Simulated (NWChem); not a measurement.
Molecule: Ga$_{2}$H$_{4}$Cl$_{2}$; SMILES of its parts [Cl][GaH2].[Cl][GaH2]

```xyz
8

Ga     0.0000    -1.6924     0.0000
Ga     0.0000     1.6924     0.0000
Cl     1.6971     0.0000     0.0000
H      0.0000    -2.3010     1.4419
H      0.0000    -2.3010    -1.4419
Cl    -1.6971     0.0000     0.0000
H      0.0000     2.3010     1.4419
H      0.0000     2.3010    -1.4419
```
Atoms are numbered in this order, from 1.

All runs: NWChem. Coordinates come from a PBE-D3(BJ)/def2-SVP optimisation.

Question: Estimate the computed values for BP86/def2-SVP. Quantities: highest occupied level (eV); orbital gap (eV).

Answer: 
```
Item                         Result
---------------------------  ------
highest occupied level (eV)   -7.20
orbital gap (eV)               5.46
```
